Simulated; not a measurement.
Reactions of CH$_{9}$HfNO$_{3}$Si (`C[O][Hf]([NH2])([OH])[O][SiH3]`).

Computed with an electronic-structure code on PBE0-D4/def2-TZVP structures; ΔE is electronic, products minus reactants. CBS: MP2 limit from def2 TZ/QZ plus the TZ coupled-cluster correction, frozen cores. Elements past krypton have def2 core potentials. For Hf, Sc outer-core shells are correlated without core-valence functions, which leaves a few kJ/mol of doubt a bond. Scalar relativity is left out up to krypton. One conformer a species, not always the lowest.

```
                                                                                                         reaction  HF/CBS(def2) (kJ/mol)
                           `C[O][Hf]([NH2])([OH])[O][SiH3]` + `CNCS` → `CNCS[SiH3]` + `C[O][Hf]([NH2])([OH])[OH]`                     81
`C[O][Hf]([NH2])([OH])[O][SiH3]` + `[OH][Sc]([OH])[OH]` → `[OH][Sc]([OH])[O][SiH3]` + `C[O][Hf]([NH2])([OH])[OH]`                      2
               `C[O][Hf]([NH2])([OH])[O][SiH3]` + `BN[SiH2]F` → `BN([SiH3])[SiH2]F` + `C[O][Hf]([NH2])([OH])[OH]`                     99
               `C[O][Hf]([NH2])([OH])[O][SiH3]` + `OBN[SiH3]` → `OBN([SiH3])[SiH3]` + `C[O][Hf]([NH2])([OH])[OH]`                     92
                     `C[O][Hf]([NH2])([OH])[O][SiH3]` + `OB(S)Cl` → `[SiH3]OB(S)Cl` + `C[O][Hf]([NH2])([OH])[OH]`                     40
                 `C[O][Hf]([NH2])([OH])[O][SiH3]` + `N=C=C(O)F` → `OC(F)=C=N[SiH3]` + `C[O][Hf]([NH2])([OH])[OH]`                     79
```

Problem. Give the CCSD(T)/CBS values in the same order. (Estimate.)

Solution. The calculation gave: 52, 2, 79, 70, 34, 70 kJ/mol.

Largest T1 diagnostic: 0.016, for `[OH][Sc]([OH])[OH]`.

Wall-clock times of runs on species here (6 to 16 atoms): PBE0-D4/def2-TZVP relaxation (14 runs), 14 s to 2.1 min each on 2 to 4 threads, plus one NVIDIA H100 GPU for 2 of the runs; PBE0-D4/def2-TZVP vibrational analysis (10 runs), 69 s to 2.5 min each on 2 to 4 threads, plus one NVIDIA H100 GPU for 2 of the runs. They ran on various AMD EPYC, Arm Neoverse and Intel Xeon processors (where recorded). Some hosts and some GPUs were shared with other jobs. The program was a development build.
